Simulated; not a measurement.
A set of 12 reactions (group exchange), with CCSD(T)/CBS values in kJ/mol:

```csv
reaction,ΔE
`BBC(=N)Br` + `CC=O` → `BB` + `CC(=O)C(=N)Br`,8.7
`O[SiH](Cl)C1=CC1` + `C[SiH2]O` → `C[Si@@H](O)[Si@H](O)Cl` + `C1=CC1`,46.8
`C[Si](F)(Cl)[GeH3]` + `CCCCO` → `F[SiH](Cl)[GeH3]` + `CC(C)CCO`,52.1
`BCS[SiH2][SiH3]` + CH₄ → `BCS[SiH2]C` + SiH₄,5.2
`COC(=S)CCl` + `[SiH3][GeH3]` → `ClC[SiH2][GeH3]` + `COC=S`,-25.5
`CC(N)[SiH2]F` + `F[SiH2]F` → `F[SiH2][SiH](F)F` + `CCN`,15.6
`C/[C]([AlH2])=C\O` + `N=CF` → `N=[C](F)[AlH2]` + `C/C=C/O`,22.4
`C/[C]([AlH2])=C\O` + `CCOCF` → `CCOC(C)F` + `O/C=[CH]\[AlH2]`,-23.4
`C/[C]([AlH2])=C\O` + SiH₄ → `O/C=[C](\[AlH2])[SiH3]` + CH₄,-59.8
`BCS[SiH2][SiH3]` + `NC(=S)CF` → `NC(=S)[SiH2][SiH3]` + `BCSCF`,77.2
`BCS[SiH2][SiH3]` + `[CH3][SnH3]` → `[BH2][SnH2][CH3]` + `CS[SiH2][SiH3]`,14.3
`BCS[SiH2][SiH3]` + `[SiH3][SiH3]` → `BC[SiH2][SiH3]` + `[SiH3][SiH2]S`,-66.7
```

Computed with an electronic-structure code on PBE0-D4/def2-TZVP structures; ΔE is electronic, products minus reactants. CBS: MP2 limit from def2 TZ/QZ plus the TZ coupled-cluster correction, frozen cores. This one scheme is used for every species. Double bonds are as drawn, so ΔE can hold a change between cis and trans. Functionals use def2-TZVPP. B3LYP here is the variant with VWN-RPA as its local correlation; programs differ in this. Elements past krypton have def2 core potentials. For Br, Ge, Sn outer-core shells are correlated without core-valence functions, which leaves a few kJ/mol of doubt a bond. Scalar relativity is left out up to krypton. Each species was taken in one conformer, which may not be the lowest. Close contacts that the SMILES don't draw, and that count in the energies: Br···B 2.61 Å in `BBC(=N)Br`.

Q: Give the mean, mean absolute and largest difference (level minus CCSD(T)/CBS, kJ/mol) for: PBE-D4, r2SCAN-D4, PBE0-D4, B3LYP-D4, PBE, r2SCAN, B3LYP, HF/def2-TZVPP, MP2/def2-TZVPP, SCS-MP2/def2-TZVPP, CCSD/def2-TZVPP, SCS-MP2/def2-QZVPP, MP2/CBS(def2), CCSD/CBS(def2). (Estimate.)

A: the program gave:
```
             level  mean  mean absolute  largest
            PBE-D4   0.3            5.9    -15.3
         r2SCAN-D4   0.7            3.7      6.9
           PBE0-D4   0.6            4.4    -10.7
          B3LYP-D4   0.3            2.7      6.6
               PBE  -0.3            5.4    -15.8
            r2SCAN   0.5            3.5      6.1
             B3LYP  -0.6            3.2    -10.9
     HF/def2-TZVPP  -0.4            7.6    -15.8
    MP2/def2-TZVPP   1.8            4.4     10.0
SCS-MP2/def2-TZVPP   1.0            3.7      9.9
   CCSD/def2-TZVPP   0.0            1.8      3.9
SCS-MP2/def2-QZVPP   0.7            3.0      9.0
     MP2/CBS(def2)   1.4            3.3      8.1
    CCSD/CBS(def2)  -0.4            1.3      2.5
```

The largest T1 diagnostic in the set is 0.017, for `NC(=S)[SiH2][SiH3]` (customary mark 0.02).

CCSD(T)/CBS is a level of theory with its own doubt, and the functionals carry their triple-zeta basis error, so these figures describe this set and don't rank the functionals.

Wall-clock times of runs on species here (5 to 18 atoms): PBE-D4/def2-TZVPP single point (41 runs), 0.3 to 6 s each on 2 to 4 threads, plus one NVIDIA H100 GPU for 2 of the runs; r2SCAN-D4/def2-TZVPP single point (41 runs), 0.5 to 11 s each on 2 to 4 threads, plus one NVIDIA H100 GPU for 2 of the runs; B3LYP-D4/def2-TZVPP single point (41 runs), 0.4 to 11 s each on 2 to 4 threads, plus one NVIDIA H100 GPU for 2 of the runs; MP2/def2-QZVPP single point (34 runs), 3.2 to 62 s each on 2 to 4 threads, plus one NVIDIA H100 GPU for 2 of the runs; PBE0-D4/def2-TZVP relaxation (41 runs), 0.85 to 96 s each on 2 to 4 threads, plus one NVIDIA H100 GPU for 2 of the runs; PBE0-D4/def2-TZVP vibrational analysis (35 runs), 1.7 s to 5.6 min each on 2 to 4 threads. They ran on various AMD EPYC, Arm Neoverse and Intel Xeon processors (where recorded). Some hosts and some GPUs were shared with other jobs. The program was a development build.
